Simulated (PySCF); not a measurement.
# Removal energies of Ra⁵²⁺ from EOM-IP-GCCSD

Reference: closed-shell Ra⁵²⁺, [Kr]; one electron is removed. Calculated with PySCF 2.14, two-component X2C-1e with screened spin-orbit coupling, an uncontracted even-tempered set (18 s from 3.4 bohr⁻², ratio 2.6; 16 p from 4.4 bohr⁻², ratio 2.6; 11 d from 4.4 bohr⁻², ratio 2.6; 5 f from 4.6 bohr⁻², ratio 2.8); frozen [Ar] 3d10; the 114 highest virtual spinors dropped; of the others 74 kept and the rest restored at second order. No Breit or QED terms. Binding energies in eV.

```json
{"level": "4p1/2", "Koopmans": "3396.2"}
{"level": "4p3/2", "Koopmans": "3155.3"}
```

(1) How does correlation move these levels?

For comparison, the ionisation energy of Ra⁵²⁺ is 3155 ± 4 eV (theoretical estimate listed by NIST; NIST Atomic Spectra Database, ionization energies).

Answers

(1) 4p1/2: second order 3396.2, EOM-CCSD 3396.1; 4p3/2: second order 3156.4, EOM-CCSD 3156.5.
